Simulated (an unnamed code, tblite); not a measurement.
Isomers of Ge₂C₅ (singlet), found by a short tight-binding search and relaxed with r2SCAN-D4/def2-SVP in the unnamed code.

The xTB rows come from tblite. B3LYP takes the VWN-RPA correlation. Correlated methods freeze 23 core orbitals; core or outer-core shells of Ge are correlated, in sets that lack core-valence functions.

Run but left out: HF/def2-SVP (A: restricted singlet, unstable towards broken spin symmetry).

A: The restricted singlet is unstable towards broken spin symmetry in Hartree–Fock (as tested in another run); at PBE-D4/def2-TZVP, r2SCAN-D4/def2-TZVP, B3LYP-D4/def2-TZVP, PBE0-D4/def2-TZVP and others this wasn't settled. At CCSD(T)/def2-SVP the restricted singlet (for correlated methods, its reference) is unstable: a solution with broken spin symmetry lies lower. B: The restricted singlet is unstable towards broken spin symmetry in Hartree–Fock (as tested in another run); at PBE-D4/def2-TZVP, r2SCAN-D4/def2-TZVP, B3LYP-D4/def2-TZVP, PBE0-D4/def2-TZVP and others this wasn't settled. At CCSD(T)/def2-SVP T1 of the charge 0 singlet is large (up to 0.028), so the single-reference result is doubtful. At CCSD(T)/def2-SVP the restricted singlet (for correlated methods, its reference) is unstable: a solution with broken spin symmetry lies lower. C: The restricted singlet is unstable towards broken spin symmetry in Hartree–Fock (as tested in another run); at PBE-D4/def2-TZVP, r2SCAN-D4/def2-TZVP, B3LYP-D4/def2-TZVP, PBE0-D4/def2-TZVP and others this wasn't settled. At CCSD(T)/def2-SVP T1 of the charge 0 singlet is large (up to 0.023), so the single-reference result is doubtful. At CCSD(T)/def2-SVP the restricted singlet (for correlated methods, its reference) is unstable: a solution with broken spin symmetry lies lower.

Other spin states weren't relaxed.

A:

```xyz
7

Ge   -0.5356   -0.6820   -1.7490
Ge    1.2238    1.3376    1.8617
C     0.0556    0.1633    1.0587
C     0.9108    0.6914   -1.4099
C     0.7664    0.6962   -0.1138
C    -0.8682   -0.7431    0.5836
C    -1.5528   -1.4635   -0.2313
```

B:

Cartesian coordinates in Å:
```
Ge -1.789 1.292 -0.707
Ge -0.668 1.179 1.879
C 1.116 -0.730 0.677
C -0.753 0.113 -1.624
C 0.672 -0.031 1.663
C 0.247 -0.642 -1.328
C 1.174 -1.182 -0.561
```

C:

```xyz
7

Ge    0.712   -1.308    1.442
Ge   -0.695    2.110   -1.139
C    -0.160   -1.046   -0.706
C    -0.168    0.593    0.855
C    -0.516    0.299   -0.593
C     0.181   -2.182   -0.227
C     0.646    1.534    0.367
```

Q: Estimate their order by electronic energy at PBE0-D4/def2-TZVP, counted from the lowest.

A: B (0.00) < A (0.40) < C (1.29), in eV.

Q: Do the other levels pick the same lowest one?

A: All that were run do. Energies above each level's lowest (eV):

```csv
level,A,B,C
GFN1-xTB,0.67,0.00,1.91
GFN2-xTB,0.05,0.00,1.08
PBE-D4/def2-TZVP,0.64,0.00,1.62
r2SCAN-D4/def2-TZVP,0.59,0.00,1.60
B3LYP-D4/def2-TZVP,0.72,0.00,1.69
PBE0-D4/def2-TZVP,0.40,0.00,1.29
ωB97M-V/def2-TZVP,0.13,0.00,0.84
MP2/def2-SVP,0.88,0.00,1.98
CCSD/def2-SVP,0.65,0.00,1.38
CCSD(T)/def2-SVP,0.87,0.00,1.70
```
Point groups (tolerance 0.1 Å): A Cs, B C2v, C not assigned. Lower isomers may exist.

Wall time of the runs with 7 atoms in the input: PBE-D4/def2-TZVP single point in the unnamed code (3 runs), 3.4 to 4.1 s each on 4 threads; B3LYP-D4/def2-TZVP single point in the unnamed code (3 runs), 6 s each on 4 threads; PBE0-D4/def2-TZVP single point in the unnamed code (3 runs), 6.5 to 8.5 s each on 4 threads; r2SCAN-D4/def2-TZVP single point in the unnamed code (3 runs), 7.5 to 8 s each on 4 threads; wB97M-V/def2-TZVP single point in the unnamed code (3 runs), 16 to 20 s each on 4 threads; CCSD(T)/def2-SVP single point in the unnamed code (3 runs), 26 to 53 s each on 4 threads. They ran on Arm Neoverse V1. The hosts were shared with other jobs. The unnamed code was a development build.
